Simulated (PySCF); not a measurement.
Substituent effects on chemical shifts

Parent skeleton `[CH3:1][NH:2][SiH:3]([SiH3:4])[SiH3:5]`; one hydrogen on atom 4 is replaced by X. Hydrogens on one atom are averaged.

- GFN2-xTB geometry
- GIAO PBE0/pcSseg-1 shieldings
- program: PySCF 2.14.0 with density-fitted response routines
- non-relativistic, averaged over atoms made equivalent by symmetry, fast rotation or ring inversion, a single conformation, no solvent model

References, each an isolated molecule treated in the same way: TMS for 13C (σref 186.93), 29Si (σref 349.16), 1H (σref 31.72); NH3 for 15N (σref 267.73).

Parent (X = H): C1 36.7, N2 7.3, Si3 -47.7, Si4 -117.5, Si5 -117.5, H(C1) 2.76, H(Si3) 5.45, H(Si4) 3.49, H(Si5) 3.49 ppm. Effects are Δδ = δ(X) − δ(H), positive for deshielding.

Question: Order these by the shift of Si3, most shielded first.
A. X = CF3
B. X = CN
C. X = OH

Answer: B (-4.3 ppm), C (-2.0 ppm), A (+3.5 ppm).

Experimental scales use liquid or dissolved standards, which lie at an offset from isolated NH3 (liquid NH3: subtract about 20 ppm).

Time and hardware: 4 timed runs behind this (PBE0/pcSseg-1 NMR shielding; inputs of 16 to 19 atoms) took 32 to 46 s of wall time each, on one thread of various Arm Neoverse processors. The hosts were shared, so the times are rough.
